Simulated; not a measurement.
Lr, configuration [Rn] 5f14 7s2 7p1 (the NIST ground configuration).

All-electron calculation, Dirac Kohn-Sham, PBE, spin-unpolarised, spherical densities, point nucleus; open shells fill j = l - 1/2 first. Program: a radial shooting solver on a logarithmic mesh with Libxc functionals.

Energy parts (hartree):
| part | energy |
|---|---|
| total | -37785.5006 |
| kinetic | 50254.5307 |
| electron-nucleus | -101273.3289 |
| Hartree | 13828.6809 |
| exchange-correlation | -595.3832 |

Orbitals (lengths in bohr, moments of r in powers of bohr):
1s1/2: occ. 2; eigenvalue (hartree) -5653.868; <r> 0.01138; <r^2> 0.0001856; small-component weight 1.68e-01
2s1/2: occ. 2; eigenvalue (hartree) -1104.481; <r> 0.04689; <r^2> 0.002683; small-component weight 4.06e-02
2p1/2: occ. 2; eigenvalue (hartree) -1067.753; <r> 0.03730; <r^2> 0.001798; small-component weight 4.07e-02
2p3/2: occ. 4; eigenvalue (hartree) -816.1555; <r> 0.04918; <r^2> 0.002953; small-component weight 3.25e-02
3s1/2: occ. 2; eigenvalue (hartree) -288.3759; <r> 0.1231; <r^2> 0.01752; small-component weight 1.41e-02
3p1/2: occ. 2; eigenvalue (hartree) -271.8862; <r> 0.1149; <r^2> 0.01556; small-component weight 1.41e-02
3p3/2: occ. 4; eigenvalue (hartree) -212.2073; <r> 0.1361; <r^2> 0.02157; small-component weight 1.16e-02
3d3/2: occ. 4; eigenvalue (hartree) -187.7172; <r> 0.1165; <r^2> 0.01595; small-component weight 1.15e-02
3d5/2: occ. 6; eigenvalue (hartree) -176.5666; <r> 0.1225; <r^2> 0.01750; small-component weight 1.10e-02
4s1/2: occ. 2; eigenvalue (hartree) -78.11933; <r> 0.2651; <r^2> 0.07953; small-component weight 5.34e-03
4p1/2: occ. 2; eigenvalue (hartree) -70.49165; <r> 0.2619; <r^2> 0.07830; small-component weight 5.23e-03
4p3/2: occ. 4; eigenvalue (hartree) -54.07630; <r> 0.3018; <r^2> 0.1035; small-component weight 4.30e-03
4d3/2: occ. 4; eigenvalue (hartree) -42.48175; <r> 0.2947; <r^2> 0.1000; small-component weight 4.08e-03
4d5/2: occ. 6; eigenvalue (hartree) -39.63074; <r> 0.3059; <r^2> 0.1075; small-component weight 3.87e-03
4f5/2: occ. 6; eigenvalue (hartree) -24.35389; <r> 0.2873; <r^2> 0.09573; small-component weight 3.52e-03
4f7/2: occ. 8; eigenvalue (hartree) -23.54813; <r> 0.2926; <r^2> 0.09914; small-component weight 3.44e-03
5s1/2: occ. 2; eigenvalue (hartree) -18.31605; <r> 0.5351; <r^2> 0.3204; small-component weight 1.90e-03
5p1/2: occ. 2; eigenvalue (hartree) -15.12951; <r> 0.5499; <r^2> 0.3399; small-component weight 1.79e-03
5p3/2: occ. 4; eigenvalue (hartree) -10.77105; <r> 0.6331; <r^2> 0.4501; small-component weight 1.42e-03
5d3/2: occ. 4; eigenvalue (hartree) -6.22191; <r> 0.6869; <r^2> 0.5361; small-component weight 1.19e-03
5d5/2: occ. 6; eigenvalue (hartree) -5.58623; <r> 0.7148; <r^2> 0.5806; small-component weight 1.11e-03
5f5/2: occ. 6; eigenvalue (hartree) -0.54293; <r> 0.9762; <r^2> 1.160; small-component weight 6.37e-04
5f7/2: occ. 8; eigenvalue (hartree) -0.44552; <r> 1.012; <r^2> 1.255; small-component weight 6.02e-04
6s1/2: occ. 2; eigenvalue (hartree) -2.66084; <r> 1.173; <r^2> 1.539; small-component weight 4.65e-04
6p1/2: occ. 2; eigenvalue (hartree) -1.69506; <r> 1.301; <r^2> 1.907; small-component weight 3.74e-04
6p3/2: occ. 4; eigenvalue (hartree) -1.01504; <r> 1.586; <r^2> 2.845; small-component weight 2.48e-04
7s1/2: occ. 2; eigenvalue (hartree) -0.22422; <r> 3.364; <r^2> 12.83; small-component weight 5.07e-05
7p1/2: occ. 1; eigenvalue (hartree) -0.08754; <r> 4.492; <r^2> 23.29; small-component weight 2.64e-05
7p3/2: occ. 0; eigenvalue (hartree) -0.05014; <r> 5.672; <r^2> 37.24; small-component weight 1.66e-05

The highest occupied level is 7p1/2 at -2.382 eV. For comparison, the ionisation energy in NIST's Atomic Spectra Database is 4.96 eV (measured). In exact Kohn-Sham theory the highest level is minus the ionisation energy, but local and semilocal functionals leave it too shallow, through self-interaction and a potential that decays too fast; potentials with the right tail come closer.

Beside tabulated values, note that spin-unpolarised runs miss the spin-polarisation part of the exchange energy of open shells.

The calculation behind this took 0.27 s (wall time) on one thread (processor not recorded).
